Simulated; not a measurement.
Born–Oppenheimer molecular dynamics of BClFH2N (6 atoms, charge 0, multiplicity 1). It starts from a relaxed structure.

The calculation used RKS PBE-D4/6-31G* in the program.

```yaml
ensemble: NVE (velocity Verlet)
time_step: 0.5 fs
steps_asked: 250
starting_velocities_drawn_for: 1000 K
seed: 336332
```

First frame:

```xyz
6
Properties=species:S:1:pos:R:3
B -0.071 0.038 -0.018
Cl -0.014 -0.434 1.703
F 1.064 0.430 -0.614
N -1.281 -0.003 -0.723
H -2.158 -0.294 -0.301
H -1.341 0.261 -1.703
```

Question: What does the run give?

Answer: All steps were run.

```json
{
  "steps done": "250",
  "time covered": "125 fs",
  "mean temperature over the second half": "471 K",
  "spread of the potential energy over the second half": "14.3 meV per atom",
  "mean potential energy of the second half above the start": "45.7 meV per atom"
}
```

The conserved energy stayed within 0.24 meV per atom of its start (net change 0.18 meV per atom), so the integration is sound. Over the second half the temperature averaged 0.47 of the 1000 K drawn at the start: a run that starts near a minimum puts about half its kinetic energy into the potential. A run of 0.12 ps of so small a system gives no equilibrium averages.

Question: What happens to the structure?

Answer: The same pairs are bonded in the first frame and the last. Pairs count as bonded within 1.25 times the sum of covalent radii (0.12 Å more for H–H). This is one draw of velocities; another would differ in detail.

Question: How do temperature and energy run in time?

Answer: 
| time (fs) | T (K) | potential energy less start (eV) | conserved less start (meV/atom) |
| --- | --- | --- | --- |
| 0 | 1000 | 0.000 | 0.00 |
| 6 | 360 | 0.332 | 0.23 |
| 12 | 525 | 0.246 | 0.10 |
| 18 | 148 | 0.441 | 0.18 |
| 24 | 602 | 0.206 | 0.08 |
| 30 | 513 | 0.253 | 0.17 |
| 36 | 652 | 0.180 | 0.07 |
| 42 | 382 | 0.320 | 0.16 |
| 48 | 578 | 0.219 | 0.13 |
| 54 | 499 | 0.260 | 0.16 |
| 60 | 639 | 0.187 | 0.06 |
| 66 | 238 | 0.395 | 0.20 |
| 72 | 481 | 0.269 | 0.11 |
| 78 | 370 | 0.327 | 0.17 |
| 84 | 808 | 0.099 | 0.06 |
| 90 | 349 | 0.338 | 0.23 |
| 96 | 557 | 0.230 | 0.06 |
| 102 | 444 | 0.288 | 0.15 |
| 108 | 645 | 0.184 | 0.13 |
| 114 | 495 | 0.262 | 0.12 |
| 120 | 403 | 0.309 | 0.11 |

Time of the run: 5.1 min on 1 thread of Intel(R) Xeon(R) Platinum 8375C CPU @ 2.90GHz (Ice Lake) (shared host), peak memory 0.13 GiB.
